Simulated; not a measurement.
Relative stability

The two ends of one reaction step of CH9NSSi, singlet (PBE0-D4/def2-TZVP).

A:

Si1  (-0.507, 0.138, 1.633)
N2  (-0.245, 0.536, -1.016)
C3  (0.181, -0.647, -1.750)
H4  (-1.309, 1.357, 1.367)
H5  (-0.614, -0.105, 3.106)
H6  (-1.088, -1.063, 0.984)
H7  (0.346, 1.330, -1.230)
S8  (1.601, 0.388, 1.326)
H9  (-1.192, 0.795, -1.262)
H10  (-0.448, -1.492, -1.462)
H11  (1.205, -0.893, -1.468)
H12  (0.136, -0.541, -2.841)
H13  (1.934, 0.196, 2.613)
(Å)

B:

Si1  (-1.337, -0.093, 0.989)
N2  (-0.528, 0.246, -0.500)
C3  (0.098, -0.812, -1.275)
H4  (-1.842, 1.197, 1.521)
H5  (-0.346, -0.702, 1.915)
H6  (-2.480, -1.046, 0.870)
H7  (1.290, 1.211, 0.140)
S8  (2.530, 1.655, 0.463)
H9  (-0.942, 0.962, -1.079)
H10  (-0.615, -1.409, -1.856)
H11  (0.626, -1.491, -0.600)
H12  (0.843, -0.400, -1.959)
H13  (2.703, 0.683, 1.372)
(Å)

Program: an electronic-structure code. Basis: def2-TZVPP. Cores are frozen in the correlated methods. B3LYP uses VWN-RPA correlation.

(1) Which structure is lower at CCSD(T), and by how much? (An estimate is asked for; the value comes from the calculation.)

T1 diagnostic: at most 0.011.

Answers

(1) By the calculation: A, by 3.95 kcal/mol (electronic energy, against the other). By their contacts, A is a complex of SiH₄S ([SiH3][SH]) + CH₅N ([CH3][NH2]) and B is a complex of CH₇NSi ([CH3][NH][SiH3]) + H₂S.

All methods give the same order:

```json
{"method": "SPW92", "E(B) − E(A) (kcal/mol)": "6.31"}
{"method": "PBE-D4", "E(B) − E(A) (kcal/mol)": "6.10"}
{"method": "BLYP-D4", "E(B) − E(A) (kcal/mol)": "3.64"}
{"method": "r2SCAN-D4", "E(B) − E(A) (kcal/mol)": "5.34"}
{"method": "B97M-V", "E(B) − E(A) (kcal/mol)": "5.37"}
{"method": "PBE0-D4", "E(B) − E(A) (kcal/mol)": "6.05"}
{"method": "B3LYP-D4", "E(B) − E(A) (kcal/mol)": "3.70"}
{"method": "r2SCAN0-D4", "E(B) − E(A) (kcal/mol)": "5.47"}
{"method": "BHLYP-D4", "E(B) − E(A) (kcal/mol)": "3.81"}
{"method": "CAM-B3LYP-D4", "E(B) − E(A) (kcal/mol)": "2.86"}
{"method": "wB97X-V", "E(B) − E(A) (kcal/mol)": "4.72"}
{"method": "wB97M-V", "E(B) − E(A) (kcal/mol)": "5.26"}
{"method": "B2PLYP", "E(B) − E(A) (kcal/mol)": "3.20"}
{"method": "PBE-QIDH", "E(B) − E(A) (kcal/mol)": "5.42"}
{"method": "RPA on PBE", "E(B) − E(A) (kcal/mol)": "3.17"}
{"method": "HF", "E(B) − E(A) (kcal/mol)": "1.42"}
{"method": "MP2", "E(B) − E(A) (kcal/mol)": "4.27"}
{"method": "CCSD", "E(B) − E(A) (kcal/mol)": "3.47"}
{"method": "CCSD(T)", "E(B) − E(A) (kcal/mol)": "3.95"}
```

Labels in which every atom is bracketed show which atoms are joined, not bond orders.

For scale, one of the runs: CCSD(T)/def2-TZVPP, 272 basis functions, launched by `dft run in.yaml --threads 8 --pin off --events-out ev --progress --plain --max-ram 19148MiB`. Time: 22 s of wall clock on 8 CPU threads of an Intel Xeon 6975P-C; the host was shared. Peak host memory: 7.5 GiB.
